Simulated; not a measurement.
Results of a calculation; reference values are marked as such.
All-electron atom: the rutherfordium ion Rf2+ in [Rn] 5f13 7s2 7p1 (not the ground configuration). Code: a radial shooting solver on a logarithmic mesh with Libxc functionals. Model: Dirac Kohn-Sham, BLYP, spin-unpolarised, spherical densities, finite nucleus; open shells fill j = l - 1/2 first; Fermi nuclear charge, rms radius 5.95 fm (estimated from 0.836 A^(1/3) + 0.57 fm).

Normalised radial functions P(r) = r R(r) (large component), r in bohr:

```
   r/bohr * 7p1/2 (the largest magnitude, 0.663, reaches the edge; | marks zero)
 0.001733                             |*
 0.002387                             |*
 0.003287                             |*
 0.004527                             |*
 0.006234                             | *
 0.008585                             | *
  0.01182                             |  *
  0.01628                             |  *
  0.02242                             |  *
  0.03088                             | *
  0.04252                             *
  0.05856                          *  |
  0.08129                         *   |
   0.1119                           * |
   0.1542                             |   *
   0.2123                             |     *
   0.2924                            *|
   0.4026                     *       |
   0.5544                         *   |
   0.7635                             |        *
    1.052                             |            *
    1.448                             |*
    1.994           *                 |
    2.746  *                          |
    3.782        *                    |
    5.208                   *         |
    7.172                           * |
    9.877                             *
```

7p1/2: eigenvalue -16.412 eV, 5 radial nodes at r = 0.0418, 0.125, 0.287, 0.618, 1.47 bohr, <r> = 3.16 bohr, 90 % of the charge inside 4.52 bohr.

The calculation behind this took 0.22 s of wall time on one thread (processor not recorded).
